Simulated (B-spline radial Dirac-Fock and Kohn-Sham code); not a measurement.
# Fr: N7-O45O45 lines in intermediate coupling

System: the free francium atom in the configuration [Rn] 7s1.

Calculated with a radial finite-basis atomic code, using Dirac-Fock (average of configuration) total-energy differences with a finite nucleus, the Breit interaction including its frequency dependence, and self-energy and vacuum-polarisation corrections. The two-hole levels come from diagonalising the Coulomb interaction among the jj configurations; intensities are independent-particle Coulomb rates. Kinetic energies are from the vacuum level. Correlation energy is missing from these numbers. Open outer shells are spectators and are not coupled to the holes.

```
kinetic energy (eV)  J  leading jj holes (weight)  leading LS term (weight)  intensity (%)
              102.5  0                O4O4 (0.92)                ¹S0 (0.68)            6.9
              107.4  2                O4O4 (0.95)                ³F2 (0.47)            2.1
              110.6  4                O4O5 (0.97)                ¹G4 (0.92)           27.7
              111.0  1                O4O5 (1.00)                ³P1 (1.00)            6.6
              111.9  2                O4O5 (0.94)                ³P2 (0.51)            8.4
              113.5  0                O5O5 (0.92)                ³P0 (0.68)            9.5
              113.5  3                O4O5 (1.00)                ³F3 (1.00)            5.8
              116.6  2                O5O5 (0.99)                ¹D2 (0.50)           18.9
              118.2  4                O5O5 (0.97)                ³F4 (0.92)           14.1
```

The strongest line, by its leading LS label ¹G4, lies at 110.6 eV. The mean weight of the leading component is 0.96 in jj and 0.74 in LS coupling, so jj labels describe these levels better.
